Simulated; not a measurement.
Valence configurations of the berkelium ion Bk+ (all share [Rn]). Calculated with a radial shooting solver on a logarithmic mesh with Libxc functionals: Dirac Kohn-Sham, PBE, spin-unpolarised, spherical densities, finite nucleus; open shells fill j = l - 1/2 first; Fermi nuclear charge, rms radius 5.82 fm (estimated from 0.836 A^(1/3) + 0.57 fm). Order these by energy: 5f7 7s1 7p2; 5f8 6d1 7s1; 5f8.5 7s1 7p0.5; 5f9 7s1; 5f8.5 6d0.5 7s1; 5f9 6d1; 5f8 7s2; 5f7 6d2 7s1; 5f6 7s1 7p3; 5f10.

Answer. From the lowest, in eV above it: 5f9 7s1 0.000; 5f8.5 6d0.5 7s1 1.396; 5f10 1.680; 5f8 7s2 1.714; 5f8.5 7s1 7p0.5 2.171; 5f9 6d1 2.420; 5f8 6d1 7s1 3.406; 5f7 6d2 7s1 9.387; 5f7 7s1 7p2 16.135; 5f6 7s1 7p3 34.269. NIST lists [Rn] 5f9 7s1 as the ground configuration; this level of theory agrees among the configurations tried. The energies are those of spherical spin-averaged densities, not of single terms.

Cost: 10 timed runs behind this took 0.27 to 0.31 s of wall time each (median 0.29 s), on one thread (processor not recorded).
